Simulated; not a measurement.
Nudged elastic band run: BrClH₄OSi

input.yaml

```yaml
crystal:
  periodic: [false, false, false]
  atoms:
    - { symbol: Si, position_ang: [0.041246, -0.370457, -1.139998] }
    - { symbol: Br, position_ang: [2.110645, -0.172458, -0.341539] }
    - { symbol: H, position_ang: [0.196189, -0.655889, -2.588724] }
    - { symbol: H, position_ang: [-0.698162, -1.433608, -0.430448] }
    - { symbol: Cl, position_ang: [-0.95133, 1.441737, -1.014395] }
    - { symbol: H, position_ang: [0.501999, 0.190793, 2.012671] }
    - { symbol: O, position_ang: [-0.442361, 0.059453, 1.867825] }
    - { symbol: H, position_ang: [-0.758327, 0.940329, 1.63451] }
basis:
  gaussian: { orbitals: def2-SVP }
hamiltonian:
  xc: pbe0
neb:
  order_check: false
  images: 5
  f_tol: 0.03
  max_iterations: 60
  spring: 0.5
  final_atoms:
    - { symbol: Si, position_ang: [-0.58969089, -0.07499354, -0.98626942] }
    - { symbol: Br, position_ang: [1.95566341, -1.02323396, 2.63469121] }
    - { symbol: H, position_ang: [-0.23022279, 0.55466843, -2.28329798] }
    - { symbol: H, position_ang: [-0.29443437, -1.52356949, -0.93248256] }
    - { symbol: Cl, position_ang: [-2.60688358, 0.23521679, -0.69695201] }
    - { symbol: H, position_ang: [1.22232914, -0.31848954, 1.61487822] }
    - { symbol: O, position_ang: [0.28992298, 0.59798655, 0.26085829] }
    - { symbol: H, position_ang: [0.2532151, 1.55231475, 0.38847625] }
  initial_path:
    images:
      - { positions_ang: [[0.041246, -0.370457, -1.139998], [2.110645, -0.172458, -0.341539], [0.196189, -0.655889, -2.588724], [-0.698162, -1.433608, -0.430448], [-0.95133, 1.441737, -1.014395], [0.501999, 0.190793, 2.012671], [-0.442361, 0.059453, 1.867825], [-0.758327, 0.940329, 1.63451]] }
      - { positions_ang: [[-0.06199082, -0.32772675, -1.02223203], [2.09532309, -0.48437606, -0.1374329], [0.3370767, -0.22353549, -2.23080999], [-0.67023779, -1.50193985, -0.50814767], [-1.32754466, 1.16358537, -1.0750097], [0.62084504, 0.11023371, 1.8244055], [-0.39067717, 0.17952312, 1.63515037], [-0.60289538, 1.08413594, 1.51397843]] }
      - { positions_ang: [[-0.16522765, -0.28499649, -0.90446605], [2.08000117, -0.79629412, 0.06667319], [0.47796439, 0.20881801, -1.87289599], [-0.64231357, -1.57027169, -0.58584734], [-1.70375932, 0.88543375, -1.13562441], [0.73969107, 0.02967441, 1.63614], [-0.33899334, 0.29959324, 1.40247573], [-0.44746376, 1.22794289, 1.39344686]] }
      - { positions_ang: [[-0.26846447, -0.24226624, -0.78670008], [2.06467926, -1.10821217, 0.27077929], [0.61885209, 0.64117152, -1.51498198], [-0.61438936, -1.63860354, -0.66354701], [-2.07997398, 0.60728212, -1.19623911], [0.85853711, -0.05088488, 1.44787449], [-0.28730951, 0.41966336, 1.1698011], [-0.29203214, 1.37174983, 1.27291529]] }
      - { positions_ang: [[-0.37553994, -0.18650867, -0.85322319], [2.02834064, -1.0798861, 1.05874993], [0.33582713, 0.61233715, -1.77108731], [-0.50773769, -1.60025886, -0.75319219], [-2.25561051, 0.48326034, -1.02981008], [0.97980112, -0.14008644, 1.5035424], [-0.09489868, 0.47910443, 0.86682016], [-0.11028306, 1.43193814, 0.97810228]] }
      - { positions_ang: [[-0.48261542, -0.1307511, -0.91974631], [1.99200203, -1.05156003, 1.84672057], [0.05280217, 0.58350279, -2.02719265], [-0.40108603, -1.56191417, -0.84283737], [-2.43124705, 0.35923857, -0.86338104], [1.10106513, -0.22928799, 1.55921031], [0.09751215, 0.53854549, 0.56383923], [0.07146602, 1.49212645, 0.68328926]] }
      - { positions_ang: [[-0.58969089, -0.07499354, -0.98626942], [1.95566341, -1.02323396, 2.63469121], [-0.23022279, 0.55466843, -2.28329798], [-0.29443437, -1.52356949, -0.93248256], [-2.60688358, 0.23521679, -0.69695201], [1.22232914, -0.31848954, 1.61487822], [0.28992298, 0.59798655, 0.26085829], [0.2532151, 1.55231475, 0.38847625]] }
```

Command:

```bash
$ dft run input.yaml --threads 2 --pin off --max-ram 3072MiB --backend cpu --events-out ev --progress --plain --runs-dir out
```

Output, in part (warnings, iteration lines, the closing report on the highest movable image, with atoms numbered from 0):

```
NEB end point (image 0): max|allowed force component| = 1.361e-2 eV/Å (the criterion of neb.relax_end_points is 1.000e-2)
NEB end point (image 6): max|allowed force component| = 8.493e-3 eV/Å (the criterion of neb.relax_end_points is 1.000e-2)
NEB iter   1: max|band force component| = 6.324e0 eV/Å  barrier→ = 2.2908 eV  barrier← = 2.3742 eV  Δτ_max = 0.2000 Å  (175 SCF iters)
NEB iter   2: max|band force component| = 3.191e0 eV/Å  barrier→ = 0.9767 eV  barrier← = 1.0601 eV  Δτ_max = 0.2000 Å  (140 SCF iters)
NEB iter   3: max|band force component| = 1.038e0 eV/Å  barrier→ = 0.6391 eV  barrier← = 0.7225 eV  Δτ_max = 0.1683 Å  (139 SCF iters)
NEB iter   4: max|band force component| = 6.846e-1 eV/Å  barrier→ = 0.5748 eV  barrier← = 0.6582 eV  Δτ_max = 0.1712 Å  (136 SCF iters)
NEB iter   5: max|band force component| = 5.934e-1 eV/Å  barrier→ = 0.5474 eV  barrier← = 0.6308 eV  Δτ_max = 0.1020 Å  (134 SCF iters)
NEB iter   6: max|band force component| = 4.086e-1 eV/Å  barrier→ = 0.5214 eV  barrier← = 0.6048 eV  CI = image 3  Δτ_max = 0.1866 Å  (135 SCF iters)
NEB iter   7: max|band force component| = 4.798e-1 eV/Å  barrier→ = 0.5616 eV  barrier← = 0.6450 eV  CI = image 3  Δτ_max = 0.0968 Å  (142 SCF iters)
NEB iter   8: max|band force component| = 7.018e-1 eV/Å  barrier→ = 0.5540 eV  barrier← = 0.6374 eV  CI = image 3  Δτ_max = 0.0479 Å  (135 SCF iters)
NEB iter   9: max|band force component| = 2.198e-1 eV/Å  barrier→ = 0.5507 eV  barrier← = 0.6341 eV  CI = image 3  Δτ_max = 0.0993 Å  (127 SCF iters)
NEB iter  10: max|band force component| = 1.794e-1 eV/Å  barrier→ = 0.5479 eV  barrier← = 0.6313 eV  CI = image 3  Δτ_max = 0.0454 Å  (128 SCF iters)
NEB iter  11: max|band force component| = 1.296e-1 eV/Å  barrier→ = 0.5464 eV  barrier← = 0.6298 eV  CI = image 3  Δτ_max = 0.0331 Å  (128 SCF iters)
NEB iter  12: max|band force component| = 1.155e-1 eV/Å  barrier→ = 0.5443 eV  barrier← = 0.6277 eV  CI = image 3  Δτ_max = 0.0206 Å  (116 SCF iters)
NEB iter  13: max|band force component| = 6.785e-2 eV/Å  barrier→ = 0.5434 eV  barrier← = 0.6268 eV  CI = image 3  Δτ_max = 0.0138 Å  (119 SCF iters)
NEB iter  14: max|band force component| = 3.531e-2 eV/Å  barrier→ = 0.5430 eV  barrier← = 0.6264 eV  CI = image 3  Δτ_max = 0.0148 Å  (115 SCF iters)
NEB iter  15: max|band force component| = 2.280e-2 eV/Å  barrier→ = 0.5428 eV  barrier← = 0.6262 eV  CI = image 3  Δτ_max = 0.0000 Å  (244 SCF iters)
Total energy: -92526.44133347 eV, -3400.2840023307 hartree
Atom 0 at    -0.260077    -0.215736    -0.672985 Å, force     0.004210     0.000073    -0.005020 eV/Å
Atom 1 at     2.114820    -1.056442     0.455005 Å, force     0.005496    -0.003707     0.002841 eV/Å
Atom 2 at     0.648736     0.473387    -1.604340 Å, force    -0.005578     0.001974    -0.001897 eV/Å
Atom 3 at    -0.604033    -1.643593    -0.745155 Å, force    -0.003236     0.003438     0.002468 eV/Å
Atom 4 at    -2.086922     0.776475    -1.018008 Å, force     0.002604    -0.000616    -0.000961 eV/Å
Atom 5 at     0.829314     0.051568     1.280312 Å, force    -0.005147    -0.001112    -0.005427 eV/Å
Atom 6 at    -0.168154     0.359626     1.041884 Å, force     0.008366     0.001864     0.012150 eV/Å
Atom 7 at    -0.473786     1.254614     1.263188 Å, force    -0.006715    -0.001914    -0.004153 eV/Å
Dipole moment:    -0.413030     0.531931     0.222203 e Å
```

The run converged. The order of the stationary point at the top wasn't checked. The orbitals stay closed-shell, which can raise the energy where a bond breaks towards radicals; this wasn't checked here.

Final band (atoms are numbered from 1 in the order of the input):

```tsv
image	path coordinate (Å)	energy (kcal/mol)	Si1–Br2 (Å)	H6–O7 (Å)	Si1–O7 (Å)
0	0.00	0.0	2.23	0.96	3.08
1	0.99	6.0	2.28	0.97	2.38
2	1.99	11.4	2.39	0.98	1.96
3	2.98	12.5	2.76	1.07	1.81
4	4.20	-1.0	3.78	1.87	1.67
5	5.43	-1.8	4.37	1.89	1.67
6	6.65	-1.9	4.53	1.88	1.67
```

Time of the run: 3.8 min on 2 threads of Arm Neoverse V1 (shared host), peak memory 0.23 GiB.
